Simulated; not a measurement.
Results of a calculation; reference values are marked as such.
Species: Lr29+. Configuration: [Xe] 4f14 5d6.

Level of theory: Dirac Kohn-Sham, BLYP, spin-unpolarised, spherical densities, finite nucleus; open shells fill j = l - 1/2 first; Fermi nuclear charge, rms radius 5.95 fm (estimated from 0.836 A^(1/3) + 0.57 fm) (a radial shooting solver on a logarithmic mesh with Libxc functionals).

Energy parts (eV):
| part | energy |
|---|---|
| total | -1017298.13 |
| kinetic | 1341822.74 |
| electron-nucleus | -2652713.32 |
| Hartree | 308873.65 |
| exchange-correlation | -15281.20 |

Orbitals (lengths in bohr, moments of r in powers of bohr; <r^-3> diverges for s and p1/2):
\begin{tabular}{lrrr}
orbital & occ. & eigenvalue (eV) & <r^-3> \\ \hline
1s1/2 & 2 & -154089.1 & - \\
2s1/2 & 2 & -30768.33 & - \\
2p1/2 & 2 & -29871.83 & - \\
2p3/2 & 4 & -23040.41 & 53720 \\
3s1/2 & 2 & -8641.095 & - \\
3p1/2 & 2 & -8217.787 & - \\
3p3/2 & 4 & -6595.573 & 14050 \\
3d3/2 & 4 & -5931.535 & 2528 \\
3d5/2 & 6 & -5627.345 & 1804 \\
4s1/2 & 2 & -2917.626 & - \\
4p1/2 & 2 & -2717.620 & - \\
4p3/2 & 4 & -2266.209 & 3998 \\
4d3/2 & 4 & -1951.837 & 695.0 \\
4d5/2 & 6 & -1872.571 & 481.0 \\
4f5/2 & 6 & -1460.288 & 127.8 \\
4f7/2 & 8 & -1437.536 & 117.7 \\
5s1/2 & 2 & -1250.872 & - \\
5p1/2 & 2 & -1163.306 & - \\
5p3/2 & 4 & -1026.711 & 1243 \\
5d3/2 & 4 & -892.9098 & 205.0 \\
5d5/2 & 2 & -869.6954 & 142.8 \\
\end{tabular}

The highest occupied level is 5d5/2 at -869.70 eV. Summed over all electrons, <r^2> = 8.735 bohr^2, which gives a Langevin (diamagnetic) susceptibility term of -6.92 x 10^-6 cm^3/mol. The electron density at the nucleus is 1.574e+07 e/bohr^3.

The run behind this needed 0.15 s of wall time on one thread (processor not recorded).
